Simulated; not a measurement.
Reactions of `[SiH3][SiH2][GeH2][SiH2][GeH3]`.

Program: an electronic-structure code. Geometries: PBE0-D4/def2-TZVP. ΔE: electronic, gas phase. CCSD(T)/CBS is the MP2 limit (def2-TZVPP, def2-QZVPP) plus CCSD(T) − MP2 in def2-TZVPP, frozen cores. This one scheme is used for every species, atoms too. DFT in def2-TZVPP. No spin–orbit coupling; open shells (•) take unrestricted orbitals. Spin–orbit coupling would lower the free atoms: a little for Si; clearly for Ge. Bonds to Ge are less sure, by a few kJ/mol each and by 10 to 20 or more in all where they break to atoms, as the def2 sets lack core-valence functions. Scalar relativity is left out up to krypton. One conformer a species, not always the lowest.

```tsv
reaction	CCSD(T)/CBS(def2) (kJ/mol)
`[SiH3][SiH2][GeH2][SiH2][GeH3]` + `F[SiH2][SiH3]` → `[SiH3][SiH2][SiH2][GeH3]` + `[F][GeH2][SiH2][SiH3]`	?
`[SiH3][SiH2][GeH2][SiH2][GeH3]` → 2 Ge• + 12 H• + 3 Si•	?
`[SiH3][SiH2][GeH2][SiH2][GeH3]` + `N[SiH2][SiH2][SiH3]` → `N[SiH2][SiH3]` + `[SiH3][SiH2][SiH2][GeH2][SiH2][GeH3]`	-2
`[SiH3][SiH2][GeH2][SiH2][GeH3]` + SiH₄ → `[SiH3][SiH2][GeH2][SiH2][SiH3]` + GeH₄	17
`[SiH3][SiH2][GeH2][SiH2][GeH3]` + `FC([SiH3])SS` → `[SiH3][SiH2][SiH2][GeH2][SiH2][GeH3]` + `FCSS`	-28
`[SiH3][SiH2][GeH2][SiH2][GeH3]` + disilane → `[SiH3][SiH2][SiH2][GeH2][SiH2][SiH3]` + GeH₄	7
`[SiH3][SiH2][GeH2][SiH2][GeH3]` + `OBO` → `OBO[SiH2][SiH3]` + `[GeH3][SiH2][GeH3]`	-46
`[SiH3][SiH2][GeH2][SiH2][GeH3]` + H₂ → `[GeH3][SiH2][GeH3]` + disilane	14
`[SiH3][SiH2][GeH2][SiH2][GeH3]` + `BNC` → `BN(C)[SiH2][SiH3]` + `[GeH3][SiH2][GeH3]`	?
`[SiH3][SiH2][GeH2][SiH2][GeH3]` + disilane → `[SiH3][SiH2][SiH2][GeH2][SiH2][GeH3]` + SiH₄	-9
```

**Question.** Fill in the missing values. (An estimate is asked.)

**Answer.** Computed: `[SiH3][SiH2][GeH2][SiH2][GeH3]` + `F[SiH2][SiH3]` → `[SiH3][SiH2][SiH2][GeH3]` + `[F][GeH2][SiH2][SiH3]`: +89.6 kJ/mol; `[SiH3][SiH2][GeH2][SiH2][GeH3]` → 2 Ge• + 12 H• + 3 Si•: +4746.6 kJ/mol; `[SiH3][SiH2][GeH2][SiH2][GeH3]` + `BNC` → `BN(C)[SiH2][SiH3]` + `[GeH3][SiH2][GeH3]`: -0.6 kJ/mol.

Largest T1 diagnostic: 0.013, for `[SiH3][SiH2][SiH2][GeH2][SiH2][SiH3]`.

Wall times of runs on species here (2 to 20 atoms): PBE0-D4/def2-TZVPP single point (20 runs), 0.05 to 7.5 s each on 2 to 8 threads, plus one NVIDIA H100 GPU for 4 of the runs; CCSD(T)/def2-QZVPP single point (5 runs), 0.15 to 33 s each on 2 threads, plus one NVIDIA H100 GPU for 2 of the runs; CCSD(T)/def2-TZVPP single point (20 runs), 0.1 s to 18 min each on 2 to 8 threads, plus one NVIDIA H100 GPU for 5 of the runs; PBE0-D4/def2-TZVP vibrational analysis (11 runs), 0.15 s to 4.5 min each on 2 to 8 threads. They ran on various AMD EPYC, Arm Neoverse and Intel Xeon processors (where recorded). Some hosts and some GPUs were shared, and the program was a development build.
